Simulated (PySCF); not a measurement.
A GIAO shielding run with PySCF 2.14 (density fitting, non-relativistic, gas phase) on SMILES [C@H]1(COCC)OC[SiH2]O1, C₅H₁₂O₃Si:

```
$ OMP_NUM_THREADS=1 python probes_run.py task.json out

{"job": {"kind": "nmr", "xc": "PBE0", "basis": "pcSseg-1"}, "charge": 0, "multiplicity": 1}
C     -1.972853     0.545653     1.745037
C     -1.988370     0.097926     0.292838
O     -0.660984     0.063615    -0.185575
C     -0.549755    -0.341065    -1.520036
C      0.940744    -0.575155    -1.822482
O      1.678581     0.601667    -1.791474
C      2.059743     0.944643    -0.456617
Si     2.042125    -0.757918     0.416259
O      1.445815    -1.501099    -0.918539
H     -1.406278    -0.159830     2.345987
H     -1.505271     1.522970     1.825661
H     -2.989581     0.603397     2.123727
H     -2.582248     0.797400    -0.316400
H     -2.442864    -0.901377     0.201539
H     -1.093284    -1.282518    -1.690097
H     -0.939234     0.427023    -2.203949
H      1.036725    -0.981405    -2.839191
H      1.349165     1.661958    -0.037967
H      3.035403     1.424402    -0.531645
H      3.366121    -1.337881     0.608835
H      1.167378    -0.835462     1.575036
```

Hardware: 1 thread of an Arm Neoverse V1, shared host. The job also computes population analyses, field gradients, ring-centre shieldings.

(1) How large is the calculation?

(2) How long does it take, and how much memory does it need?

Results:

(1) 80 electrons, 220 basis functions and 1163 auxiliary functions.

(2) 39 s of wall time, with 13 SCF cycles and 4 response iterations; peak memory 0.99 GiB. Times on a shared host scatter by some tens of per cent.
